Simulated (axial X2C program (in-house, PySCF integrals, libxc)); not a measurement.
## Testing model relations on FrMn⁻

A bond curve at the BLYP level, two-component, was computed with an in-house all-electron X2C program for linear molecules (integrals from PySCF) (basis Fr dyall-av2z [14s16p10d5f], Mn dyall-av2z [8s9p5d2f] (cores contracted in-house)) for the state Ω = 5/2 (⟨Sz⟩ = 2.50, ⟨Lz⟩ = 0.00 at BLYP). Its fit gives Re = 4.7501 Å, ωe = 20.0 cm⁻¹, ωexe = 0.838 cm⁻¹ and αe = 4.222e-04 cm⁻¹; the masses are 223.0197 and 54.9380 u. Two-component means X2C with spin–orbit coupling and atomic mean-field Coulomb and Gaunt terms.

Find the reduced mass, Be and the force constant.

From the BLYP values: μ = 44.0796 u. Be = 16.8576/(μ Re²) = 0.01695 cm⁻¹. k = 5.8918×10⁻⁷ μ ωe² = 0.0104 mdyn/Å.

Where do the fundamental and the first overtone lie?

ν(1←0) = ωe − 2ωexe = 18.3 cm⁻¹; ν(2←0) = 2ωe − 6ωexe = 35.0 cm⁻¹.

Estimate De from a Morse curve and compare with the computed well depth of 0.517 eV to Fr- + Mn.

De(Morse) = ωe²/(4ωexe) = 0.015 eV against 0.517 eV computed, a ratio of 0.03. The extrapolation falls short: long-range attraction (ionic or ion–induced dipole) or a change of character along the curve can cause this.

A Morse curve ties αe to the other constants (Pekeris). How well does that hold?

αe(Morse) = 6Be²/ωe × (√(ωexe/Be) − 1) = 5.198e-04 cm⁻¹; the BLYP curve gives 4.222e-04 cm⁻¹, a ratio of 1.23.

Estimate the centrifugal constant by the Kratzer relation.

D = 4Be³/ωe² = 4.87e-08 cm⁻¹.

Occupations by symmetry block were frozen at the best pattern of an incomplete PBE0 search. Dissociation energies refer to the lowest single-determinant-based atoms at the same level and basis. Density functionals use the spin component along the axis (collinear). With several unpaired electrons one determinant need not be a pure state. The highest occupied level of some functionals is positive through self-interaction error; at Hartree–Fock it is bound. This is the top spin component of a Σ state; components of lower Ω are not single determinants and can lie lower. Under one Hamiltonian the search converged a single determinant, so lower ones may well exist. The levels of this run spread widely (ωe from 20 to 35 cm⁻¹), so these constants depend on the method.

Cost: the calculation behind this (2 atoms in its input) needed 7.6 s of wall time on one thread of Arm Neoverse N1. The host was shared with other jobs.
